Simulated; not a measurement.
Input (PBE/def2-TZVPD):

Input:
```yaml
crystal:
  periodic: [false, false, false]
  atoms:
    - {symbol: Sn, position_ang: [-0.00000000, -0.00000000, -0.25264832]}
    - {symbol: O, position_ang: [0.00000000, 0.00000000, 1.57905201]}
basis:
  gaussian:
    orbitals: def2-TZVPD
hamiltonian:
  xc: {name: PBE}
magnetization: {spin_polarized: true, initial_magnetization: 2}
```

End of the output:

```
integrals: 0.02 GiB planned
588 factors; their error is unknown
mean field: 0.25 GiB planned
mean field evaluation 1: about -7861.1745 eV, gradient 5.7e1 eV
mean field evaluation 2: about -7641.9138 eV, gradient 1.5e2 eV
mean field evaluation 4: about -7873.7814 eV, gradient 1.2e1 eV
mean field evaluation 8: about -7874.2042 eV, gradient 3.3e-1 eV
mean field evaluation 16: about -7874.1990 eV, gradient 3.9e-5 eV
mean field evaluation 32: about -7874.0219 eV, gradient 1.8e-4 eV
mean field evaluation 64: about -7874.1363 eV, gradient 2.3e0 eV
mean field evaluation 96: about -7874.0095 eV, gradient 9.9e-1 eV
mean field -7874.19899996 eV, -289.3714759247 hartree, gradient 5.0e-6 eV, S^2 2.005216; 11 other end points of the search recorded, 0 dependent functions left out
reference -7874.19903872 eV, -289.3714773491 hartree; 16, 14 occupied and 80, 82 virtual orbitals, 588 factors
Total energy: -7874.19903872 eV, -289.3714773491 hartree
```

This state (charge 0, triplet) is run at the relaxed geometry of the species with charge 0 and multiplicity 1, and is a spin state other than that species' own.
